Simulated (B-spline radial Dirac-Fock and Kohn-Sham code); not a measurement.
# The Re-like isoelectronic sequence (75 electrons), Z = 103 to 110

Level of theory: relaxed Dirac-Fock hole states (ΔSCF) with Breit and QED corrections and a finite nucleus; a radial atomic solver. Binding energies in eV, tabulated ground configurations ([Xe] 4f14 5d7 throughout). Correlation and solid-state effects are left out.

```tsv
ion	2p1/2	3s	4d5/2	5p1/2	outermost level	NIST ionisation energy
Lr²⁸⁺	29907.1	8735.4	1890.4	1151.9	860.3 (5d)	852 ± 4
Rf²⁹⁺	30821.3	9036.6	1974.9	1214.3	908.5 (5d)	899 ± 4
Db³⁰⁺	31761.0	9346.0	2061.1	1278.5	957.9 (5d)	948 ± 4
Sg³¹⁺	?	?	?	?	?	?
Bh³²⁺	33720.6	9989.9	2238.6	1412.5	1060.2 (5d)	1049 ± 4
Hs³³⁺	34743.0	10325.1	2330.0	1482.3	1113.1 (5d)	1101 ± 5
Mt³⁴⁺	35795.0	10668.7	2423.1	1554.0	1167.2 (5d)	1154 ± 5
Ds³⁵⁺	36878.3	11022.0	2517.9	1627.7	1222.4 (5d)	1208 ± 5
```

Question: Fill in the row of Sg³¹⁺.

Answer: 2p1/2 32727.0, 3s 9663.6, 4d5/2 2149.0, 5p1/2 1344.6, outermost 1008.5 (5d), NIST 998 ± 4 eV.

NIST's values are for the lowest levels; a dash marks a value that is missing or belongs to another shell. Their kind here: theoretical. Where a p, d or f shell is open in either ion the computed value averages over both j values and all terms, while the table refers to the lowest levels; that difference holds spin-orbit splitting (largest in heavy or highly charged ions), term energies where several electrons share open shells, and correlation, and it can reach 10 % or more.
